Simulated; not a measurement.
Ideal-gas functions of AlBGeH$_{4}$ (`[BH]1[AlH][GeH2]1`) at 500 K and 1 bar, from a frequency run at PBE0-D4/def2-TZVP.

Molar mass 114.44 g/mol, point group Cs (symmetry number 1), electronic degeneracy 1, moments of inertia 32.481, 138.414, 170.895 u Å². Harmonic wavenumbers (cm⁻¹, unscaled): 238, 310, 322, 386, 420, 566, 619, 730, 744, 763, 1236, 1672, 1942, 2115, 2724.

Use S(trans) = R[1.5 ln M + 2.5 ln T − 1.1517]; rotational temperatures θ = 24.2544 K / I; S(rot) = R[ln(√π/σ · √(T³/θAθBθC)) + 1.5]; for each mode x = 1.438777 ν̃/T, S = R[x/(eˣ − 1) − ln(1 − e⁻ˣ)] and H = RT x/(eˣ − 1); 1 cm⁻¹ = 0.0119627 kJ/mol; R = 8.31446 J/(mol·K).

**Question.** By hand: the entropy, in J/(mol·K).

**Answer.** Translation 178.7. Rotation: θ = 0.7467, 0.1752, 0.1419 K, giving 111.3. Vibration, mode by mode: 11.62, 9.53, 9.24, 7.86, 7.23, 5.12, 4.53, 3.52, 3.41, 3.27, 1.11, 0.40, 0.21, 0.13, 0.03, in all 67.2. Electronic 0.0. Sum 357.2 J/(mol·K).

**Question.** By hand: H − E and G − E in kJ/mol, counted from the electronic energy.

**Answer.** Zero-point energy ½ × 14787 × 0.0119627 = 88.4; thermal vibration 19.9; translation, rotation and pV give 4 RT = 16.6. H − E = 124.9 kJ/mol, and G − E = 124.9 − 500 × 357.2/1000 = -53.7 kJ/mol.

Vibration gives 19 % of the entropy.

Wall times of runs on this molecule (7 atoms): PBE0-D4/def2-TZVP relaxation, 19 s; PBE0-D4/def2-TZVP vibrational analysis, 69 s. They ran on 2 threads of Arm Neoverse V2. The hosts were shared, so the times are rough. The program was a development build.
